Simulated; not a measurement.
Gas-phase reaction R1 → P1 + P2, each structure at its B3LYP-D3(BJ)/def2-TZVP stationary point, reached from a drawn start (curvature not checked).
R1, F5W (SMILES [F][W]([F])([F])([F])[F]) (charge 0, multiplicity 2):
```json
[
 {"atom": "W", "x (Å)": "-0.0294", "y (Å)": "0.0459", "z (Å)": "-0.0002"},
 {"atom": "F", "x (Å)": "-0.0287", "y (Å)": "0.0522", "z (Å)": "1.8972"},
 {"atom": "F", "x (Å)": "-0.0283", "y (Å)": "0.0402", "z (Å)": "-1.8976"},
 {"atom": "F", "x (Å)": "1.8045", "y (Å)": "-0.1472", "z (Å)": "0.0003"},
 {"atom": "F", "x (Å)": "-0.9205", "y (Å)": "1.6378", "z (Å)": "-0.0052"},
 {"atom": "F", "x (Å)": "-0.7978", "y (Å)": "-1.6290", "z (Å)": "0.0054"}
]
```
P1, F4W (SMILES [F][W]([F])([F])[F]) (charge 0, multiplicity 3):
```xyz
5

W     -0.00009    -0.00004     0.10751
F      1.05765     1.02975     1.24669
F      0.88110    -0.90160    -1.29694
F     -0.87685     0.90412    -1.29804
F     -1.06180    -1.03223     1.24078
```
P2: F atom, charge 0, multiplicity 2.

P less R. No zero-point or thermal terms; open shells are unrestricted; no spin–orbit coupling. The spin states of the d-block species are the ones drawn and need not be the lowest.

Correlated levels freeze the cores.

Programs: an electronic-structure code. Each number belongs to the level named beside it. Elements past Kr take the def2 small-core potentials, without spin–orbit coupling.

### Question
Estimate the reaction energy that CCSD(T)/def2-TZVPP returns for this input.

### Answer
489 kJ/mol

### Question
What reaction energy does BLYP/def2-TZVPP give?

### Answer
521 kJ/mol

### Question
What reaction energy does HF/def2-QZVPP give?

### Answer
284 kJ/mol
